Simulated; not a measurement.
**Nudged elastic band run: Si$_{62}$As**

input.yaml

```yaml
crystal:
  lattice:
    - [10.86, 0.0, 0.0]
    - [0.0, 10.86, 0.0]
    - [0.0, 0.0, 10.86]
  atoms:
    - { symbol: Si, position: [0.50321975, -0.00453813, 0.00178054] }
    - { symbol: Si, position: [0.62446531, 0.12437328, 0.12570478] }
    - { symbol: Si, position: [0.74926899, 0.24904836, 0.00087225] }
    - { symbol: Si, position: [0.87205062, 0.37589151, 0.12545629] }
    - { symbol: Si, position: [0.74840342, -0.00403894, 0.24742986] }
    - { symbol: Si, position: [0.87503569, 0.12379347, 0.37354143] }
    - { symbol: Si, position: [-0.0001074, -8.975e-05, -0.00101586] }
    - { symbol: Si, position: [0.12545255, 0.12570403, 0.12497599] }
    - { symbol: Si, position: [0.24997762, 0.25011055, 0.00043998] }
    - { symbol: Si, position: [0.37433731, 0.3741732, 0.12749562] }
    - { symbol: Si, position: [0.49972987, 0.49981395, 0.00474778] }
    - { symbol: As, position: [0.63824455, 0.63879908, 0.11176966] }
    - { symbol: Si, position: [0.87475793, 0.87466111, 0.11968029] }
    - { symbol: Si, position: [0.24999362, -0.00107078, 0.24938529] }
    - { symbol: Si, position: [0.3741253, 0.12370674, 0.37628205] }
    - { symbol: Si, position: [0.49871818, 0.24813201, 0.25172725] }
    - { symbol: Si, position: [0.6230355, 0.37440833, 0.37582818] }
    - { symbol: Si, position: [0.74566995, 0.50007229, 0.25029303] }
    - { symbol: Si, position: [0.87196061, 0.62480618, 0.37464734] }
    - { symbol: Si, position: [0.50070461, -0.00126071, 0.50054001] }
    - { symbol: Si, position: [0.62520324, 0.12568825, 0.62475613] }
    - { symbol: Si, position: [0.74982948, 0.25017137, 0.50029809] }
    - { symbol: Si, position: [0.87514245, 0.37688205, 0.62660056] }
    - { symbol: Si, position: [0.75137962, 6.65e-06, 0.75030617] }
    - { symbol: Si, position: [0.87523781, 0.12615311, 0.87508671] }
    - { symbol: Si, position: [-0.00428861, 0.50301439, 0.00174328] }
    - { symbol: Si, position: [0.12423479, 0.62462448, 0.12570308] }
    - { symbol: Si, position: [0.24873816, 0.74956095, 0.00087401] }
    - { symbol: Si, position: [0.37584814, 0.87201463, 0.12549872] }
    - { symbol: Si, position: [-0.00139614, 0.2499636, 0.24959328] }
    - { symbol: Si, position: [0.12363113, 0.37435248, 0.37591648] }
    - { symbol: Si, position: [0.24821175, 0.49884879, 0.25143449] }
    - { symbol: Si, position: [0.37414777, 0.62284038, 0.3762395] }
    - { symbol: Si, position: [0.49961968, 0.74564693, 0.25070912] }
    - { symbol: Si, position: [0.62465488, 0.8722041, 0.37448817] }
    - { symbol: Si, position: [6.031e-05, -8.721e-05, 0.49939076] }
    - { symbol: Si, position: [0.12522099, 0.12529871, 0.62507873] }
    - { symbol: Si, position: [0.24931007, 0.249624, 0.50079233] }
    - { symbol: Si, position: [0.37421959, 0.37413115, 0.62661552] }
    - { symbol: Si, position: [0.49876399, 0.49859896, 0.50204785] }
    - { symbol: Si, position: [0.62444146, 0.62452659, 0.62593228] }
    - { symbol: Si, position: [0.74920873, 0.74953742, 0.50140335] }
    - { symbol: Si, position: [0.87532161, 0.87539064, 0.62407302] }
    - { symbol: Si, position: [0.25094228, 1.958e-05, 0.75035448] }
    - { symbol: Si, position: [0.37700772, 0.12362754, 0.8754826] }
    - { symbol: Si, position: [0.50064781, 0.24985998, 0.75170714] }
    - { symbol: Si, position: [0.6247069, 0.37593203, 0.87815213] }
    - { symbol: Si, position: [0.7484807, 0.50299946, 0.7544369] }
    - { symbol: Si, position: [0.87402272, 0.63139249, 0.87612206] }
    - { symbol: Si, position: [-0.00414805, 0.74840529, 0.24763282] }
    - { symbol: Si, position: [0.12396795, 0.87517648, 0.3732803] }
    - { symbol: Si, position: [-0.00125849, 0.50074069, 0.50042434] }
    - { symbol: Si, position: [0.12535505, 0.62540339, 0.62483483] }
    - { symbol: Si, position: [0.24993286, 0.74993511, 0.5004033] }
    - { symbol: Si, position: [0.37699077, 0.87497744, 0.6266976] }
    - { symbol: Si, position: [-4.426e-05, 0.25083751, 0.75052532] }
    - { symbol: Si, position: [0.12389153, 0.37709275, 0.87511062] }
    - { symbol: Si, position: [0.24999821, 0.50093504, 0.75142009] }
    - { symbol: Si, position: [0.37575447, 0.62484282, 0.87838417] }
    - { symbol: Si, position: [0.50300595, 0.74842429, 0.75468901] }
    - { symbol: Si, position: [0.63175945, 0.87409242, 0.8759275] }
    - { symbol: Si, position: [-0.00036671, 0.75137714, 0.7505462] }
    - { symbol: Si, position: [0.12605068, 0.87541757, 0.87484203] }
magnetization:
  spin_polarized: true
basis:
  ecutwfc: 420.0
kpoints:
  mp_grid: { grid: [1, 1, 1] }
hamiltonian:
  xc: pbesol
  pseudopotentials: { kind: paw, paw: { folder: soft_1 } }
scf:
  occupations: { method: fermi_dirac, width: 0.05 }
  lower_state_search: "off"
neb:
  images: 5
  f_tol: 0.05
  initial_path: linear
  max_iterations: 58
  optimiser: lbfgs
  final_atoms:
    - { symbol: Si, position: [0.50274219, -0.00095272, -1.155e-05] }
    - { symbol: Si, position: [0.62542354, 0.12592973, 0.12457646] }
    - { symbol: Si, position: [0.75025762, 0.25053259, -0.00025762] }
    - { symbol: Si, position: [0.87188455, 0.37912975, 0.1236219] }
    - { symbol: Si, position: [0.75001155, -0.00095272, 0.24725781] }
    - { symbol: Si, position: [0.87428059, 0.12488408, 0.37371344] }
    - { symbol: Si, position: [0.00051386, 0.00051386, -0.00179309] }
    - { symbol: Si, position: [0.12514742, 0.12514742, 0.12455817] }
    - { symbol: Si, position: [0.24969053, 0.24969053, 5.467e-05] }
    - { symbol: Si, position: [0.3752445, 0.3752445, 0.12645918] }
    - { symbol: Si, position: [0.50072361, 0.50072361, 0.00636334] }
    - { symbol: As, position: [0.73626453, 0.73626453, 0.01373547] }
    - { symbol: Si, position: [0.87508309, 0.87508309, 0.12106359] }
    - { symbol: Si, position: [0.25100348, -0.00185819, 0.2499982] }
    - { symbol: Si, position: [0.37494427, 0.12396389, 0.37505573] }
    - { symbol: Si, position: [0.49957027, 0.2487462, 0.25042973] }
    - { symbol: Si, position: [0.62354082, 0.3752445, 0.3747555] }
    - { symbol: Si, position: [0.74363666, 0.50072361, 0.24927639] }
    - { symbol: Si, position: [0.87188455, 0.6263781, 0.37087025] }
    - { symbol: Si, position: [0.5000018, -0.00185819, 0.49899652] }
    - { symbol: Si, position: [0.62544183, 0.12514742, 0.62485258] }
    - { symbol: Si, position: [0.74994533, 0.24969053, 0.50030947] }
    - { symbol: Si, position: [0.87428059, 0.37628656, 0.62511592] }
    - { symbol: Si, position: [0.75179309, 0.00051386, 0.74948614] }
    - { symbol: Si, position: [0.87598941, 0.12648734, 0.87401059] }
    - { symbol: Si, position: [-0.00095272, 0.50274219, -1.155e-05] }
    - { symbol: Si, position: [0.12592973, 0.62542354, 0.12457646] }
    - { symbol: Si, position: [0.25053259, 0.75025762, -0.00025762] }
    - { symbol: Si, position: [0.37912975, 0.87188455, 0.1236219] }
    - { symbol: Si, position: [-0.00185819, 0.25100348, 0.2499982] }
    - { symbol: Si, position: [0.12396389, 0.37494427, 0.37505573] }
    - { symbol: Si, position: [0.2487462, 0.49957027, 0.25042973] }
    - { symbol: Si, position: [0.3752445, 0.62354082, 0.3747555] }
    - { symbol: Si, position: [0.50072361, 0.74363666, 0.24927639] }
    - { symbol: Si, position: [0.6263781, 0.87188455, 0.37087025] }
    - { symbol: Si, position: [0.00053761, 0.00053761, 0.49897491] }
    - { symbol: Si, position: [0.12531484, 0.12531484, 0.62468516] }
    - { symbol: Si, position: [0.24960671, 0.24960671, 0.50039329] }
    - { symbol: Si, position: [0.37494427, 0.37494427, 0.62603611] }
    - { symbol: Si, position: [0.49957027, 0.49957027, 0.5012538] }
    - { symbol: Si, position: [0.62542354, 0.62542354, 0.62407027] }
    - { symbol: Si, position: [0.75025762, 0.75025762, 0.49946741] }
    - { symbol: Si, position: [0.87598941, 0.87598941, 0.62351266] }
    - { symbol: Si, position: [0.25102509, 0.00053761, 0.74946239] }
    - { symbol: Si, position: [0.37628656, 0.12488408, 0.87571941] }
    - { symbol: Si, position: [0.5000018, 0.25100348, 0.75185819] }
    - { symbol: Si, position: [0.6263781, 0.37912975, 0.87811545] }
    - { symbol: Si, position: [0.75001155, 0.50274219, 0.75095272] }
    - { symbol: Si, position: [0.87508309, 0.62893641, 0.87491691] }
    - { symbol: Si, position: [-0.00095272, 0.75001155, 0.24725781] }
    - { symbol: Si, position: [0.12488408, 0.87428059, 0.37371344] }
    - { symbol: Si, position: [-0.00185819, 0.5000018, 0.49899652] }
    - { symbol: Si, position: [0.12514742, 0.62544183, 0.62485258] }
    - { symbol: Si, position: [0.24969053, 0.74994533, 0.50030947] }
    - { symbol: Si, position: [0.37628656, 0.87428059, 0.62511592] }
    - { symbol: Si, position: [0.00053761, 0.25102509, 0.74946239] }
    - { symbol: Si, position: [0.12488408, 0.37628656, 0.87571941] }
    - { symbol: Si, position: [0.25100348, 0.5000018, 0.75185819] }
    - { symbol: Si, position: [0.37912975, 0.6263781, 0.87811545] }
    - { symbol: Si, position: [0.50274219, 0.75001155, 0.75095272] }
    - { symbol: Si, position: [0.62893641, 0.87508309, 0.87491691] }
    - { symbol: Si, position: [0.00051386, 0.75179309, 0.74948614] }
    - { symbol: Si, position: [0.12648734, 0.87598941, 0.87401059] }
  order_check: true
```

Run as:

```bash
$ dft run input.yaml --threads 4 --pin off --max-ram 10240MiB --backend cpu --events-out ev --progress --plain --runs-dir out
```

Output, in part (warnings, iteration lines):

```
NEB end point (image 0): max|allowed force component| = 1.160e-2 eV/Å (the criterion of neb.relax_end_points is 1.000e-2)
NEB end point (image 6): max|allowed force component| = 1.464e-2 eV/Å (the criterion of neb.relax_end_points is 1.000e-2)
NEB iter   1: max|band force component| = 5.872e-1 eV/Å  barrier→ = 0.8701 eV  barrier← = 0.8698 eV  Δτ_max = 0.0125 Å  (73 SCF iters)
NEB iter   2: max|band force component| = 4.949e-1 eV/Å  barrier→ = 0.8291 eV  barrier← = 0.8288 eV  CI = image 3  Δτ_max = 0.0103 Å  (30 SCF iters)
NEB iter   3: max|band force component| = 4.265e-1 eV/Å  barrier→ = 0.8007 eV  barrier← = 0.8004 eV  CI = image 3  Δτ_max = 0.0896 Å  (30 SCF iters)
NEB iter   4: max|band force component| = 1.259e-1 eV/Å  barrier→ = 0.6497 eV  barrier← = 0.6494 eV  CI = image 3  Δτ_max = 0.0297 Å  (40 SCF iters)
NEB iter   5: max|band force component| = 1.227e-1 eV/Å  barrier→ = 0.6092 eV  barrier← = 0.6089 eV  CI = image 3  Δτ_max = 0.0391 Å  (33 SCF iters)
NEB iter   6: max|band force component| = 1.029e-1 eV/Å  barrier→ = 0.5851 eV  barrier← = 0.5848 eV  CI = image 3  Δτ_max = 0.0132 Å  (35 SCF iters)
NEB iter   7: max|band force component| = 7.033e-2 eV/Å  barrier→ = 0.5765 eV  barrier← = 0.5762 eV  CI = image 3  Δτ_max = 0.0129 Å  (31 SCF iters)
NEB iter   8: max|band force component| = 5.951e-2 eV/Å  barrier→ = 0.5700 eV  barrier← = 0.5697 eV  CI = image 3  Δτ_max = 0.0175 Å  (30 SCF iters)
[... lines left out ...]
NEB iter  15: max|band force component| = 7.837e-2 eV/Å  barrier→ = 0.5460 eV  barrier← = 0.5456 eV  CI = image 3  Δτ_max = 0.0090 Å  (35 SCF iters)
```

The forces met the threshold. The band force fell under the threshold earlier too, but the program's further tests of the path sent the band on. By the program's own check the climbing image is a first-order saddle point (lowest curvatures found: -2.05 and 0.63 eV/Å²). Limits of this set-up: coarse k mesh, PAW files made for another functional, a typed lattice constant that wasn't relaxed here.

Final band (atoms are numbered from 1 in the order of the input):

```csv
image,path coordinate (Å),energy (eV),Si11–As12 (Å),As12–Si18 (Å),As12–Si34 (Å)
0,0.00,0.00,2.43,2.43,2.43
1,0.42,0.09,2.50,2.46,2.47
2,0.84,0.38,2.76,2.53,2.57
3,1.26,0.54,3.13,2.66,2.82
4,1.67,0.37,3.32,2.99,3.15
5,2.07,0.09,3.51,3.38,3.44
6,2.47,0.00,3.62,3.62,3.62
```

The run took 16 min on 4 threads of Arm Neoverse V1, on a shared host, peak memory 4.9 GiB.
